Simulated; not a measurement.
**Redistribution: BH3 + BH(CH3)I → BH2I + BH2(CH3)**

Species: BH3 (borane) `B`, singlet; BH(CH3)I, singlet; BH2I `BI`, singlet; BH2(CH3), singlet. The partners trade H for I; both sit on B, so the bond types are kept.

Shapes, held fixed at every level: PBE0-D4/def2-TZVP. Programs: an electronic-structure code. The zero-point and thermal change to 298 K, harmonic and unscaled (PBE0-D4/def2-TZVP), is +0.5 kJ/mol.

(1) Estimate ΔH(298 K) of this reaction.

Answers

(1) The highest level, CCSD(T)/def2-TZVPP, gives ΔH(298 K) = +3.5 kJ/mol; the levels span -1.5 to +4.7. That is about zero within the method's error. They disagree on the sign: 6 of 7 are positive. The column of differences is taken from that level and isn't an error. No measured value is set beside it here. For atoms past krypton def2 sets carry core potentials with scalar relativity. Outer-core shells of I are correlated, in sets that cover them unevenly. Core time is wall time times threads, on shared x86 and Arm servers, and rough.

```
               level                    kind  ΔH(298 K) (kJ/mol)  less CCSD(T)/def2-TZVPP core time (sum over the molecules)
         HF/def2-SVP            Hartree–Fock                +3.8                     +0.3                                  –
    SPW92/def2-TZVPP                     LDA                -1.5                     -5.0                                5 s
r2SCAN-D4/def2-TZVPP                meta-GGA                +2.1                     -1.4                               16 s
 BHLYP-D4/def2-TZVPP           global hybrid                +4.7                     +1.2                               10 s
  PBE0-D4/def2-TZVPP           global hybrid                +2.3                     -1.2                                9 s
  wB97X-V/def2-TZVPP  range-separated hybrid                +3.3                     -0.2                               25 s
  CCSD(T)/def2-TZVPP   coupled cluster or CI                +3.5                      0.0                               85 s
```

Cost: 32 timed runs behind this (inputs of 4 to 7 atoms) took 0.3 to 51 s of wall time each (median 1.4 s), on 2 to 4 threads of Arm Neoverse V1 (where recorded). Of these: CCSD(T)/def2-SVP single point (4 runs), 0.3 to 1.9 s each; PBE0-D4/def2-TZVPP single point (4 runs), 0.45 to 1.7 s each; BHLYP-D4/def2-TZVPP single point (4 runs), 0.4 to 2 s each; wB97X-V/def2-TZVPP single point (4 runs), 1.3 to 4.3 s each; CCSD(T)/def2-TZVPP single point (4 runs), 0.85 to 30 s each; PBE0-D4/def2-TZVP vibrational analysis (4 runs), 3.5 to 51 s each. Each time covers all that its run computed. Some hosts were shared with other jobs. The program was a development build.
